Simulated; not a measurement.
Someone meant to run B3LYP/3-21G on Cl$_{4}$Si (SMILES Cl[Si](Cl)(Cl)Cl), singlet, geometry from GFN2-xTB.

The program was given this input:
Input:
```yaml
crystal:
  periodic: [false, false, false]
  atoms:
    - {symbol: Si, position_ang: [-0.00000000, 0.00000000, 0.00000000]}
    - {symbol: Cl, position_ang: [1.15408739, 1.15122039, 1.18326052]}
    - {symbol: Cl, position_ang: [-1.18855309, -1.15744030, 1.14236817]}
    - {symbol: Cl, position_ang: [1.17148700, -1.16838046, -1.14884152]}
    - {symbol: Cl, position_ang: [-1.13702131, 1.17460038, -1.17678717]}
basis:
  gaussian:
    orbitals: 3-21G.json
hamiltonian:
  xc: b3lyp
total_charge: 1
```
The basis file holds 3-21G in the JSON format of the Basis Set Exchange.

The log (banner, timings and long lists left out):

```
Functional definition: B3LYP
697 factors; integrals over basis functions are off by at most 1.1e-4 eV
mean field evaluation 1: about -57676.2570 eV, gradient 2.6e1 eV
mean field evaluation 2: about -57676.2510 eV, gradient 2.6e1 eV
mean field evaluation 4: about -57676.6286 eV, gradient 2.1e1 eV
mean field evaluation 8: about -57677.8248 eV, gradient 1.1e1 eV
mean field evaluation 16: about -57678.3889 eV, gradient 2.6e0 eV
mean field evaluation 32: about -57566.1367 eV, gradient 3.3e2 eV
mean field evaluation 64: about -57678.4271 eV, gradient 6.9e-6 eV
mean field evaluation 96: about -57678.4271 eV, gradient 2.0e-6 eV
mean field evaluation 128: about -57678.4269 eV, gradient 2.3e-2 eV
mean field evaluation 160: about -57678.4271 eV, gradient 5.8e-4 eV
mean field evaluation 192: about -57678.4271 eV, gradient 3.3e-6 eV
mean field -57678.42710755 eV, -2119.6431003605 hartree, gradient 3.3e-6 eV, S^2 0.750000; 14 other end points of the search recorded, 0 dependent functions left out
reference -57678.42736278 eV, -2119.6431097399 hartree; 41, 40 occupied and 24, 25 virtual orbitals, 697 factors
Total energy: -57678.42736278 eV, -2119.6431097399 hartree
```

**Question.** Find the mistake and give the fix.

**Answer.** The charge was typed as 1. The run ends without an error, but with the wrong result: -2119.64311 Eh against -2120.08431 Eh for the correct input (276.9 kcal/mol). Signs: <S^2> 0.75 in place of 0.00. Mend: total_charge 0.
```diff
   xc: b3lyp
-total_charge: 1
```
